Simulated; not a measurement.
The platinum ion Pt5+, 73 electrons, occupied as [Kr] 4d10 4f14 5s1 5p6 5d5 6d1 (not the ground configuration). Method: non-relativistic Kohn-Sham, LDA (Slater exchange, Perdew-Wang correlation), spin-unpolarised, spherical densities, point nucleus; relativity is left out, which matters for an element this heavy; computed with a radial shooting solver on a logarithmic mesh with Libxc functionals.

Normalised radial functions P(r) = r R(r), r in bohr:

r	5d	6p
0.001019	0.0000	0.0005
0.001607	0.0000	0.0012
0.002536	0.0001	0.0028
0.004033	0.0003	0.0066
0.006362	0.0010	0.0151
0.01004	0.0034	0.0323
0.01584	0.0115	0.0635
0.02499	0.0358	0.1069
0.03943	0.0978	0.1355
0.0622	0.2162	0.0810
0.09893	0.3345	-0.0950
0.1561	0.2199	-0.1850
0.2463	-0.2505	0.0816
0.3885	-0.4876	0.2654
0.613	0.1403	-0.1875
0.9672	0.9113	-0.3950
1.526	0.8316	0.3302
2.427	0.2729	0.7671
3.829	0.0259	0.3102
6.042	0.0003	0.0223
9.532	0.0000	0.0001

5d: eigenvalue -77.105 eV, 2 radial nodes at r = 0.198, 0.571 bohr, <r> = 1.32 bohr, 90 % of the charge inside 1.95 bohr. 6p (empty): eigenvalue -46.213 eV, 4 radial nodes at r = 0.0791, 0.223, 0.530, 1.29 bohr, <r> = 2.44 bohr, 90 % of the charge inside 3.44 bohr.

Run time: the run behind this took 0.12 s (wall time) on one thread (processor not recorded).
